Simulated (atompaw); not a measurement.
## Scattering properties, PAW (atompaw) potential for Be (Z = 4)

atompaw 4.2.0.5 input, output lines left out:

```
Be 4
LDA-PW loggrid 1500 logderivrange -2 5 176
2 2 0 0 0 0
2 1 0
0 0 0
c
v
v
1
3.00 2.35 2.00 2.80
y
-0.05
n
y
5.15
n
custom rrkj gramschmidtortho besselshape
2 0 ultrasoft
1.45
1.45
3.00
3.00
```

The phase is arctan(r·u′/u) with u = r·R(r), unwrapped; energies in Ry, scanned from -2 to 5 Ry. A pole is an energy at which the radial function vanishes at the test radius. The pseudo phase is shifted by a multiple of π to meet the all-electron one at the reference energy, and phase errors are pseudo minus all-electron; the curves can meet again beyond the range given. Levels narrower than the energy grid can be missing from the lists of poles.

| channel | radius (bohr) | reference energy (Ry) | poles, all-electron | poles, pseudo | unbroken range about the reference energy with phases within 0.05 rad | phase error 1 Ry above the reference energy (rad) |
| --- | --- | --- | --- | --- | --- | --- |
| s | 3.01 | -0.41 | 0.21, 4.60 | 0.21, 4.52 | the whole range | -0.000 |
| p | 3.01 | -0.15 | 0.46, 4.01 | 0.52, 4.11 | below 0.9 | +0.047 |

Phases in the s channel:

```
E (Ry)  all-electron  pseudo
 -2.00         1.289   1.289
 -1.76         1.260   1.260
 -1.52         1.218   1.218
 -1.28         1.153   1.153
 -1.04         1.038   1.038
 -0.80         0.772   0.772
 -0.56        -0.050  -0.050
 -0.32        -1.057  -1.057
 -0.08        -1.402  -1.402
  0.16        -1.548  -1.548
  0.40        -1.636  -1.636
  0.64        -1.704  -1.704
  0.88        -1.769  -1.769
  1.12        -1.842  -1.843
  1.36        -1.942  -1.942
  1.60        -2.101  -2.102
  1.84        -2.413  -2.417
  2.08        -3.067  -3.079
  2.32        -3.811  -3.823
  2.56        -4.194  -4.202
  2.80        -4.377  -4.382
  3.04        -4.479  -4.484
  3.28        -4.546  -4.550
  3.52        -4.592  -4.597
  3.76        -4.628  -4.633
  4.00        -4.657  -4.662
  4.24        -4.681  -4.687
  4.48        -4.702  -4.709
  4.72        -4.722  -4.730
  4.96        -4.740  -4.750
```

Time and hardware: the atompaw run behind this took 0.26 s on one thread (processor not recorded).
